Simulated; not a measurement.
System: Hg₂, charge 0, multiplicity 1. 
Coordinates optimised at B3LYP-D3(BJ)/def2-TZVP:
```xyz
2

Hg     0.0000     0.0000    -1.8733
Hg     0.0000     0.0000     1.8733
```

Basis-set convergence of Hartree-Fock and CCSD correlation energies (hartree) with the program. Cores are frozen in the correlated levels unless marked. No spin-orbit coupling. Frozen are the shells of the preceding noble gas and the d and f shells that filled before the atom's block. Past Kr the def2 sets carry scalar-relativistic core potentials.

```tsv
basis	functions	E(HF)	E(corr, CCSD)
def2-SVP	64	-305.09795	-0.56793
def2-TZVPP	118	-305.10600	-0.80204
def2-QZVPP	176	-305.10651	-0.83990
```

Extrapolating the two largest sets (X = 3 and 4) as X^-3: E(corr) = (64·(-0.83990) - 27·(-0.80204))/37 = -0.8675 Eh, an estimate of the basis-set limit. The largest set recovers 96.8 % of it, the smallest 65.5 %.
